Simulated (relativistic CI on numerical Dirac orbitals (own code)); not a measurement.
# What each ingredient does to the levels of No XXVIII

Base calculation: Dirac-Coulomb-Breit CI, orbitals from a KLI potential per configuration, model QED (radiative potential, 1s self-energy scaled to tabulated hydrogen-like ionisation energies), unscaled Slater integrals.

Configurations in the expansion (outside the closed core [Kr] 4d10 4f14): 5s²5p⁶5d⁷, 5s²5p⁶5d⁶5f, 5s²5p⁵5d⁸, 5s²5p⁴5d⁹, 5s²5p⁶5d⁶6s, 5s²5p⁶5d⁶5g, 5s5p⁶5d⁸, 5s²5p⁶5d⁶6p, 5s²5p⁶5d⁵5f6s, 5s²5p⁶5d⁵6s², 5p⁶5d⁹, 5s²5p⁶5d⁶6d, 5s²5p⁶5d⁵6p², 5s5p⁵5d⁹, 5s²5p⁶5d⁶7s, 5s5p⁶5d⁶6s². Levels of other configurations are missing.

Variants: (1) P86 correlation estimate; (2) one mean potential for all configurations; (3) non-relativistic limit. Shifts of the energy above 5s²5p⁶5d⁷ ⁴F9/2, in cm⁻¹, for the lowest level and the first level of each name with at least 55 % of one term (blank where a level changes its place among those of its configuration and J or its character, or is not in the variant):

```csv
Level,Base,Δ(1),Δ(2),Δ(3)
5s²5p⁶5d⁷ ⁴F9/2,0,0,0,0
5s²5p⁶5d⁷ ⁴F7/2,155372,0,-50,-155372
5s²5p⁶5d⁷ ⁴P5/2,179204,+3,-53,-152638
5s²5p⁶5d⁷ ²H11/2,193239,+1,-60,-147885
5s²5p⁶5d⁷ ²F7/2,204088,+4,-58,
5s²5p⁶5d⁷ ²F5/2,211157,+6,-58,
5s²5p⁶5d⁷ ²D3/2,249228,+9,-58,
5s²5p⁶5d⁷ ⁴F5/2,327717,+1,-99,
5s²5p⁶5d⁷ ²H9/2,351083,+1,-109,-305728
5s²5p⁵5d⁸ ⁴G°11/2,1217198,+928,-1402,-217151
```

At this charge energies of transitions that change n are usually good to better than 1 %, and those within a shell (Δn = 0) to a few per cent. Terms inside the open d or f shell come out 10 to 20 % too wide with unscaled integrals.

Ionisation energy from the two ground configurations alone: base 804.923 eV; P86 correlation estimate 806.939 eV. The NIST ASD value (theoretical) is 805 eV.

LS names give the leading component of a level, which can be under half, so a name can repeat, a term be missing and a line seem to break the LS rules.

Run times: 4 timed runs behind this took 0.98 to 1.6 s of wall time each, on one thread (processor not recorded).
